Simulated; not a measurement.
Values are calculated unless marked as measured or tabulated.
All-electron atom: Rn XLV in [Kr] 4d6. Code: a radial shooting solver on a logarithmic mesh with Libxc functionals. Model: scalar-relativistic Kohn-Sham, r2SCAN, spin-polarised, spherical densities, finite nucleus; open shells are filled with parallel spins first (spin-orbit coupling, left out, can overturn this in heavy ions); meta-GGA in the generalised Kohn-Sham scheme; Fermi nuclear charge, rms radius 5.6915 fm.

Normalised radial functions P(r) = r R(r), r in bohr:

```
   r/bohr * 3d down, o 4s up, + 4s down (the largest magnitude, 2.68, reaches the edge; | marks zero, & curves that meet)
 0.001198                             *  &
 0.001717                             *   &
 0.002461                             *    &
 0.003528                             *    &
 0.005056                             *     &
 0.007247                             *     &
  0.01039                             *    &
  0.01489                             |*&
  0.02134                          &  | *
  0.03035                      &      |    *
  0.04349                    &        |        *
  0.06234                         &   |               *
  0.08936                             |      &                *
   0.1281                             |            &             *
   0.1836                             |&                   *
   0.2631            &                |         *
   0.3771          &                  |  *
   0.5406                      &      *
   0.7748                            &*
    1.111                             &
```

3d down: eigenvalue -4925.9 eV, 0 radial nodes, <r> = 0.149 bohr, 90 % of the charge inside 0.229 bohr. 4s up: eigenvalue -2865.0 eV, 3 radial nodes at r = 0.0173, 0.0710, 0.188 bohr, <r> = 0.330 bohr, 90 % of the charge inside 0.468 bohr. 4s down: eigenvalue -2847.9 eV, 3 radial nodes at r = 0.0173, 0.0710, 0.188 bohr, <r> = 0.331 bohr, 90 % of the charge inside 0.468 bohr.

Timing: the calculation behind this took 0.15 s of wall time on one thread (processor not recorded).
